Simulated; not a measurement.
`Cc1cccnc1` + H₂O → `Oc1cccnc1` + CH₄ at 600 K and 1 bar (formal hydrolysis of a C–C bond).

Gas-phase electronic energies from the program, PBE0-D4/def2-TZVP geometries. CBS: MP2 limit from def2 TZ/QZ plus the TZ coupled-cluster correction, frozen cores. This one scheme is used for every species. One conformer a species, not always the lowest.

| species | CCSD(T)/CBS energy (Eh) | H − E (kJ/mol) | S (J/(mol·K)) |
| --- | --- | --- | --- |
| `Cc1cccnc1` | -287.22386 | 368.4 | 427.1 |
| H₂O | -76.37941 | 76.8 | 212.8 |
| `Oc1cccnc1` | -323.12945 | 302.5 | 401.0 |
| CH₄ | -40.46206 | 140.4 | 215.7 |

H − E and S are ideal-gas, rigid-rotor, harmonic terms from PBE0-D4/def2-TZVP, for one conformer and one mirror image of each species. 1 Eh = 2625.50 kJ/mol, R = 8.31446 J/(mol·K).

**Question.** By hand: ΔE, ΔH, ΔS and ΔG.

**Answer.** ΔE = (-323.12945) + (-40.46206) − (-287.22386) − (-76.37941) = 0.01176 Eh = 30.9 kJ/mol. Δ(H − E) = 302.5 + 140.4 − 368.4 − 76.8 = -2.3, so ΔH = 28.6 kJ/mol. ΔS = 401.0 + 215.7 − 427.1 − 212.8 = -23.2 J/(mol·K). ΔG = 28.6 − 600 × (-23.2)/1000 = 42.5 kJ/mol.

**Question.** By hand: the equilibrium constant, and the temperature at which ΔG would vanish if ΔH and ΔS stayed fixed.

**Answer.** log₁₀ K = −ΔG/(RT ln 10) = -3.7. ΔH and −TΔS have one sign here, so there is no such temperature.

TΔS isn't small against ΔH here. A doubt of 5 kJ/mol in ΔE shifts log₁₀ K by 0.4 here. Other conformers and mirror images would add mixing entropy, several J/(mol·K) or more a flexible species. Modes under 60 cm⁻¹, often nearly free rotors, make the harmonic entropy too high. These are equilibria of isolated gas molecules and say nothing of rates. Largest T1 diagnostic: 0.012 (customary marks: 0.02 for closed shells, 0.045 for open ones).

Wall-clock times of runs on species here (3 to 14 atoms): PBE0-D4/def2-TZVP relaxation (4 runs), 0.8 to 67 s each on 2 to 4 threads, plus one NVIDIA H100 GPU for one of the runs; PBE0-D4/def2-TZVP vibrational analysis (4 runs), 0.8 s to 4.6 min each on 2 to 4 threads, plus one NVIDIA H100 GPU for one of the runs. They ran on AMD EPYC 7R13 or Intel Xeon (where recorded). Some hosts and some GPUs were shared with other jobs. The program was a development build.
